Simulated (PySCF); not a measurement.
Finite-field polarisability of Ge- (germanium, charge -1)

[Ar] 3d10 4s2 4p3, high-spin 4S determinant. Computed with PySCF 2.14 in aug-cc-pVDZ-DK (6s5p3d, 36 functions), with scalar relativity by spin-free X2C-1e. Frozen: [Ar] 3d10. Energy changes in a uniform field (μhartree):

```tsv
axis	F (au)	HF	MP2	CCSD	CCSD(T)
x	0.0014	-98.512	-97.114	-99.140	-99.782
x	0.0028	-394.551	-388.810	-396.943	-399.495
```

(1) Derive α along x at CCSD(T) from the two fields.

(2) And the mean polarisability at each level?

The polarisability of an anion needs two sets of diffuse s and p functions; this basis lacks them, so these values show the method and not the converged property.

A double-zeta set is small for polarisabilities.

Answers

(1) With ΔE = −αF²/2 − γF⁴/24, α = −(16 ΔE(F) − ΔE(2F))/(6F²) = 101.8 bohr³.

(2) HF 100.5, MP2 99.07, CCSD 101.1, CCSD(T) 101.8 bohr³.
